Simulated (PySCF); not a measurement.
Compound: MoCp(NO)2Me, C6H8MoN2O2 (singlet state).
Bonds: Mo1–C2, Mo1–C3, Mo1–C4, Mo1–C5, Mo1–C6, Mo1–N12, Mo1–N14, Mo1–C16, C2–C3, C2–C6, C3–C4, C4–C5, C5–C6, N12–O13, N14–O15. Hydrogens: H7 on C2; H8 on C3; H9 on C4; H10 on C5; H11 on C6; H17, H18, H19 on C16.

Computed, not measured: PBE0-D3(BJ)/def2-SVP geometry optimisation, gas phase, def2 core potentials past Kr in PySCF.

**Question.** Give the optimised bond lengths and angles.

**Answer.** 
```json
{"bond": "Mo1–C2, Mo1–C3", "length (Å)": "2.359"}
{"bond": "Mo1–C4, Mo1–C6", "length (Å)": "2.388"}
{"bond": "Mo1–C5", "length (Å)": "2.403"}
{"bond": "Mo1–N12, Mo1–N14", "length (Å)": "1.807"}
{"bond": "Mo1–C16", "length (Å)": "2.170"}
{"bond": "C2–C3 and 4 like bonds", "length (Å)": "1.421"}
{"bond": "C2–H7 and 4 like bonds", "length (Å)": "1.089"}
{"bond": "N12–O13, N14–O15", "length (Å)": "1.164"}
{"bond": "C16–H17, C16–H18, C16–H19", "length (Å)": "1.101"}
```

Bonds in one row agree within 0.01 Å and their mean is given. A selection of angles:
```json
{"angle": "C2–Mo1–C3", "degrees": "35.0"}
{"angle": "C2–Mo1–C4", "degrees": "58.0"}
{"angle": "C2–Mo1–N12", "degrees": "125.8"}
{"angle": "C2–Mo1–N14", "degrees": "99.4"}
{"angle": "C2–Mo1–C16", "degrees": "133.9"}
{"angle": "C3–Mo1–N14", "degrees": "127.2"}
{"angle": "C4–Mo1–C5", "degrees": "34.4"}
{"angle": "C4–Mo1–N12", "degrees": "103.1"}
{"angle": "C4–Mo1–N14", "degrees": "157.1"}
{"angle": "C4–Mo1–C16", "degrees": "98.0"}
{"angle": "C5–Mo1–N12", "degrees": "134.1"}
{"angle": "C5–Mo1–C16", "degrees": "80.2"}
{"angle": "C6–Mo1–N14", "degrees": "102.2"}
{"angle": "C6–Mo1–C16", "degrees": "99.3"}
{"angle": "N12–Mo1–N14", "degrees": "93.3"}
{"angle": "N12–Mo1–C16", "degrees": "96.1"}
{"angle": "Mo1–C2–C3", "degrees": "72.5"}
{"angle": "Mo1–C2–H7", "degrees": "119.9"}
{"angle": "C3–C2–C6", "degrees": "108.0"}
{"angle": "C3–C2–H7", "degrees": "125.9"}
{"angle": "Mo1–C3–C2", "degrees": "72.5"}
{"angle": "Mo1–C4–H9", "degrees": "121.1"}
{"angle": "Mo1–N12–O13", "degrees": "173.7"}
{"angle": "Mo1–C16–H17", "degrees": "111.2"}
{"angle": "Mo1–C16–H18", "degrees": "109.6"}
{"angle": "H17–C16–H18", "degrees": "108.2"}
{"angle": "H17–C16–H19", "degrees": "108.6"}
```

Torsions: C2–Mo1–C4–C3 -38° (synclinal); C2–Mo1–C5–C4 -79° (synclinal). The mirror-image conformer, all signs reversed, is as good.

Mo1 (molybdenum bonded to 6 C and 2 N) has angles from 34.4° to 157.1°. The 6 C–Mo bonds span 2.170 Å (Mo1–C16) to 2.403 Å (Mo1–C5), a spread of 0.233 Å.

Point group: near Cs, missed by 0.12 Å at most; the miss may be what the optimiser left on a soft mode. Whether it is a minimum is left open (no frequencies).

The run took 11 min on Arm Neoverse V2, one thread (shared host), and the process peaked at 1.1 GiB of memory. That covers the optimisation of the geometry.
